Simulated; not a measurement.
Results of a calculation; reference values are marked as such.
Species: Fr45+. Configuration: [Kr] 4d6.

Code: a radial shooting solver on a logarithmic mesh with Libxc functionals. Model: scalar-relativistic Kohn-Sham, BLYP, spin-polarised, spherical densities, finite nucleus; open shells are filled with parallel spins first (spin-orbit coupling, left out, can overturn this in heavy ions); Fermi nuclear charge, rms radius 5.6951 fm.

Energy parts (hartree):
| part | energy |
|---|---|
| total | -22904.6336 |
| kinetic | 26545.5946 |
| electron-nucleus | -54086.9797 |
| Hartree | 4979.1602 |
| exchange-correlation | -342.4088 |

Orbitals (lengths in bohr, moments of r in powers of bohr):
[
 {"orbital": "1s up", "occ.": "1", "eigenvalue (hartree)": "-3801.593", "<r^2>": "0.0003057", "<r>": "0.01480"},
 {"orbital": "1s down", "occ.": "1", "eigenvalue (hartree)": "-3801.589", "<r^2>": "0.0003057", "<r>": "0.01480"},
 {"orbital": "2s up", "occ.": "1", "eigenvalue (hartree)": "-759.6187", "<r^2>": "0.004598", "<r>": "0.06221"},
 {"orbital": "2s down", "occ.": "1", "eigenvalue (hartree)": "-759.4192", "<r^2>": "0.004597", "<r>": "0.06221"},
 {"orbital": "2p up", "occ.": "3", "eigenvalue (hartree)": "-654.5433", "<r^2>": "0.004002", "<r>": "0.05717"},
 {"orbital": "2p down", "occ.": "3", "eigenvalue (hartree)": "-654.3748", "<r^2>": "0.004002", "<r>": "0.05716"},
 {"orbital": "3s up", "occ.": "1", "eigenvalue (hartree)": "-244.6231", "<r^2>": "0.02898", "<r>": "0.1592"},
 {"orbital": "3s down", "occ.": "1", "eigenvalue (hartree)": "-244.5234", "<r^2>": "0.02896", "<r>": "0.1591"},
 {"orbital": "3p up", "occ.": "3", "eigenvalue (hartree)": "-214.8609", "<r^2>": "0.03029", "<r>": "0.1617"},
 {"orbital": "3p down", "occ.": "3", "eigenvalue (hartree)": "-214.7502", "<r^2>": "0.03026", "<r>": "0.1616"},
 {"orbital": "3d up", "occ.": "5", "eigenvalue (hartree)": "-187.3316", "<r^2>": "0.02495", "<r>": "0.1464"},
 {"orbital": "3d down", "occ.": "5", "eigenvalue (hartree)": "-187.1647", "<r^2>": "0.02494", "<r>": "0.1463"},
 {"orbital": "4s up", "occ.": "1", "eigenvalue (hartree)": "-109.0502", "<r^2>": "0.1183", "<r>": "0.3244"},
 {"orbital": "4s down", "occ.": "1", "eigenvalue (hartree)": "-108.5784", "<r^2>": "0.1184", "<r>": "0.3245"},
 {"orbital": "4p up", "occ.": "3", "eigenvalue (hartree)": "-98.26326", "<r^2>": "0.1297", "<r>": "0.3386"},
 {"orbital": "4p down", "occ.": "3", "eigenvalue (hartree)": "-97.79962", "<r^2>": "0.1299", "<r>": "0.3388"},
 {"orbital": "4d up", "occ.": "5", "eigenvalue (hartree)": "-87.40487", "<r^2>": "0.1304", "<r>": "0.3377"},
 {"orbital": "4d down", "occ.": "1", "eigenvalue (hartree)": "-86.94003", "<r^2>": "0.1307", "<r>": "0.3380"}
]

The highest occupied level is 4d down at -2365.8 eV. The density falls to 0.001 e/bohr^3 at r = 0.93 bohr.

Run time: the calculation behind this took 0.2 s of wall time on one thread (processor not recorded).
